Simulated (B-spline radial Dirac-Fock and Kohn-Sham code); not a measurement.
Calculated with an atomic code on a B-spline grid, using Dirac-Fock energy differences between relaxed states, corrected for Breit and QED terms. Free atoms and ions in their tabulated ground configurations, energies from the vacuum level.

Task: Order these levels by binding energy, lowest first.
A. No⁶⁺ 1s
B. Hs⁵⁺ 1s
C. At²⁺ 1s
D. Pu⁶⁺ 1s
E. Bi⁺ 1s
F. Th⁴⁺ 1s

Result: E (90538.8 eV), C (95747.6 eV), F (109686.5 eV), D (121867.4 eV), A (149301.2 eV), B (173097.9 eV).
